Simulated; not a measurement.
Input (RPA@PBE/cc-pVTZ):

Input:
```yaml
crystal:
  periodic: [false, false, false]
  atoms:
    - {symbol: Se, position_ang: [-0.00000000, -0.00000000, -1.69591529]}
    - {symbol: C, position_ang: [0.00000000, 0.00000000, 0.00000000]}
    - {symbol: Se, position_ang: [0.00000000, 0.00000000, 1.69591529]}
basis:
  gaussian:
    orbitals: cc-pVTZ
hamiltonian:
  xc: pbe
total_charge: 1
magnetization: {spin_polarized: true, initial_magnetization: 1}
correlation: {method: rpa, electrons: outside_noble_gas}
```

Output:

```
Functional definition: PBE
integrals: 0.11 GiB planned
748 factors; integrals over basis functions are off by at most 9.0e-4 eV
mean field: 0.38 GiB planned
mean field evaluation 1: about -131687.6709 eV, gradient 6.8e1 eV
mean field evaluation 2: about -131687.6690 eV, gradient 6.8e1 eV
mean field evaluation 4: about -131706.1217 eV, gradient 2.1e1 eV
mean field evaluation 8: about -131708.5386 eV, gradient 4.8e-1 eV
mean field evaluation 16: about -131708.5394 eV, gradient 2.5e-4 eV
mean field evaluation 32: about -131708.5387 eV, gradient 1.5e-1 eV
mean field evaluation 64: about -131695.1111 eV, gradient 7.7e0 eV
mean field -131708.53939103 eV, -4840.1995473660 hartree, gradient 3.2e-6 eV, S^2 0.765068; 1 other end points of the search recorded, 0 dependent functions left out
29 core orbitals not correlated
reference -131628.70001577 eV, -4837.2655044421 hartree; 8, 7 occupied and 79, 80 virtual orbitals, 748 factors
Total energy: -131647.59802814 eV, -4837.9599935873 hartree
```
